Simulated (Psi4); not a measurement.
CF, charge +1, singlet, at a GFN2-xTB geometry (a state made from the parent by changing its charge); Psi4 with HF/6-311G**.

Psi4 was given this input:
```
memory 2 GB

molecule {
1 1
C    -0.00000000   -0.00000000   -0.68023759
F     0.00000000    0.00000000    0.45349173
}

set {
  basis 6-311g**
  level_shift 1.0
}

energy('scf')
print_variables()
```

What the program printed (banner, timings and long lists left out):

```
   => Loading Basis Set <=

    Name: 6-311G**
    Role: ORBITAL
    Keyword: BASIS

         ---------------------------------------------------------
                                   SCF
               by Justin Turney, Rob Parrish, Andy Simmonett
                          and Daniel G. A. Smith
                              RHF Reference
         ---------------------------------------------------------

  ==> Geometry <==

    Molecular point group: c2v
    Full point group: C_inf_v

    Geometry (in Angstrom), charge = 1, multiplicity = 1:

       Center              X                  Y                   Z               Mass
    ------------   -----------------  -----------------  -----------------  -----------------
         C            0.000000000000     0.000000000000    -0.694843750038    12.000000000000
         F            0.000000000000     0.000000000000     0.438885569962    18.998403162730

  Running in c2v symmetry.

  Rotational constants: A = ************  B =      1.78328  C =      1.78328 [cm^-1]
  Rotational constants: A = ************  B =  53461.28823  C =  53461.28823 [MHz]
  Nuclear repulsion =   25.204931081944675

  Charge       = 1
  Multiplicity = 1
  Electrons    = 14
  Nalpha       = 7
  Nbeta        = 7

  ==> Algorithm <==

  SCF Algorithm Type is DF.
  DIIS enabled.
  MOM disabled.
  Fractional occupation disabled.
  Guess Type is SAD.
  Energy threshold   = 1.00e-06
  Density threshold  = 1.00e-06
  Integral threshold = 1.00e-12

  ==> Primary Basis <==

  Basis Set: 6-311G**
    Blend: 6-311G**
    Number of shells: 16
    Number of basis functions: 36
    Number of Cartesian functions: 38
    Spherical Harmonics?: true
    Max angular momentum: 2

   => Loading Basis Set <=

    Name: (6-311G** AUX)
    Role: JKFIT
    Keyword: DF_BASIS_SCF

  ==> Integral Setup <==

  SCF_SUBTYPE=INCORE selected. In-core MEM_DF algorithm will be used.
  Using in-core AOs.

  ==> MemDFJK: Density-Fitted J/K Matrices <==

    J tasked:                   Yes
    K tasked:                   Yes
    wK tasked:                   No
    Algorithm:                 Core
    Schwarz Cutoff:           1E-12
    Mask sparsity (%):       0.0000
    Fitting Condition:        1E-10

   => Auxiliary Basis Set <=

  Basis Set: (6-311G** AUX)
    Blend: CC-PVTZ-JKFIT
    Number of shells: 50
    Number of basis functions: 158
    Number of Cartesian functions: 192
    Spherical Harmonics?: true
    Max angular momentum: 4

[...]
   @DF-RHF iter   1:  -136.82637914711509   -2.90287e-02   1.52712e-02 ADIIS/DIIS/SHIFT
   @DF-RHF iter   2:  -136.87267888046176   -4.62997e-02   5.09257e-03 ADIIS/DIIS
   @DF-RHF iter   3:  -136.88091086217449   -8.23198e-03   7.46800e-04 ADIIS/DIIS
   @DF-RHF iter   4:  -136.88110330397342   -1.92442e-04   1.87095e-04 ADIIS/DIIS
   @DF-RHF iter   5:  -136.88111380351199   -1.04995e-05   1.14399e-04 ADIIS/DIIS
   @DF-RHF iter   6:  -136.88111600142713   -2.19792e-06   1.90964e-05 DIIS
   @DF-RHF iter   7:  -136.88111616308461   -1.61657e-07   5.45425e-06 DIIS
   @DF-RHF iter   8:  -136.88111617286248   -9.77786e-09   4.51043e-07 DIIS
  Energy and wave function converged.

  ==> Post-Iterations <==

    Orbital Energies [Eh]
    ---------------------

    Doubly Occupied:

[...]
       5A1    -0.972588

    Virtual:

[...]
    Final Occupation by Irrep:
             A1    A2    B1    B2
    DOCC [     5,    0,    1,    1 ]
    NA   [     5,    0,    1,    1 ]
    NB   [     5,    0,    1,    1 ]

  @DF-RHF Final Energy:  -136.88111617286248

   => Energetics <=

    Nuclear Repulsion Energy =             25.2049310819446752
    One-Electron Energy =                -232.5904360290073498
    Two-Electron Energy =                  70.5043887742002084
    Total Energy =                       -136.8811161728624768

Computation Completed

Properties will be evaluated at   0.000000,   0.000000,   0.000000 [a0]

Properties computed using the SCF density matrix

 Multipole Moments:

 ------------------------------------------------------------------------------------
     Multipole            Electronic (a.u.)      Nuclear  (a.u.)        Total (a.u.)
 ------------------------------------------------------------------------------------

 L = 1.  Multiply by 2.5417464519 to convert [e a0] to [Debye]
 Dipole X            :          0.0000000            0.0000000            0.0000000
 Dipole Y            :          0.0000000            0.0000000            0.0000000
 Dipole Z            :         -0.1019089           -0.4140246           -0.5159335
 Magnitude           :                                                    0.5159335

 ------------------------------------------------------------------------------------

  Variable Map:
  ----------------------------------------------------------------------------
[...]
  Array Variable Map:
  ----------------------------------------------------------------------------
[...]
[...]
```
